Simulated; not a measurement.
Basis sets compared for TiCp2(CO3) (C₁₁H₁₀O₃Ti). Total charge 0; singlet. Geometry r2SCAN-D4/def2-SVP. The program on 2 threads of AMD EPYC 7R13 on a shared host and a share (18 GiB) of an NVIDIA H100 80GB HBM3; times are rough, and most runs start from earlier orbitals.

```xyz
25

Ti   -0.043   -0.147    0.228
C     0.580   -0.362   -2.089
C    -0.362   -1.378   -1.795
C     0.227   -2.263   -0.849
C     1.515   -1.777   -0.536
C     1.731   -0.586   -1.287
H     0.436    0.465   -2.784
H    -1.368   -1.465   -2.210
H    -0.267   -3.117   -0.387
H     2.191   -2.194    0.209
H     2.628    0.036   -1.259
C     0.288    2.131   -0.387
C     0.460    2.056    1.017
C    -0.782    1.685    1.593
C    -1.721    1.521    0.549
C    -1.063    1.787   -0.681
H     1.059    2.391   -1.113
H     1.394    2.199    1.563
H    -0.957    1.477    2.649
H    -2.748    1.174    0.668
H    -1.516    1.744   -1.672
O    -1.308   -1.232    1.208
C    -0.436   -1.394    2.221
O    -0.635   -2.021    3.228
O     0.695   -0.731    1.916
```

The 6-31G sets use Cartesian d functions. Single mean-field runs in def2-TZVP are fitted with def2-universal-jkfit.

Binding counts from free atoms (Ti triplet, C triplet, H doublet, O triplet) in the same basis, without a counterpoise term.

| level | functions | energy (Eh) | HOMO (eV) | LUMO (eV) | binding per atom (eV) | wall time |
| --- | --- | --- | --- | --- | --- | --- |
| HF/STO-3G | 98 | -1478.7929 | -6.50 | 5.56 | 4.32 | 3.7 s |
| HF/6-31G | 175 | -1495.0800 | -9.07 | 1.20 | 3.24 | 7 s |
| PBE-D4/def2-SVP | 277 | -1498.9421 | -5.61 | -4.01 | 5.40 | 4.6 s |
| PBE0-D4/def2-SVP | 277 | -1498.9741 | -6.82 | -2.93 | 5.22 | 9.5 s |

Question: Estimate the rows for PBE-D4/def2-TZVP (with forces), PBE0-D4/def2-TZVP.

Answer: 
```
                         level  functions  energy (Eh)  HOMO (eV)  LUMO (eV)  binding per atom (eV)  wall time
PBE-D4/def2-TZVP (with forces)        539   -1499.7670      -5.79      -4.05                      –      6.5 s
             PBE0-D4/def2-TZVP        539   -1499.7960      -6.85      -2.90                   5.15       14 s
```
